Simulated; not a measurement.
Species: H3AlN, SMILES `[NH2][AlH-]` (charge -1, multiplicity 1).

### Question
Give a relaxed geometry from B3LYP-D3(BJ)/def2-TZVPD.

### Answer
This is not unique; one that fits is the end point of this relaxation (other conformers can exist; outside a Z-matrix the atoms follow the SMILES, hydrogens last).
Z-matrix (Å, degrees):
```
N
H 1 1.0104
H 1 1.0129 2 109.72
Al 1 1.8590 2 123.54 3 -179.97
H 4 1.7057 1 95.73 2 179.96
```
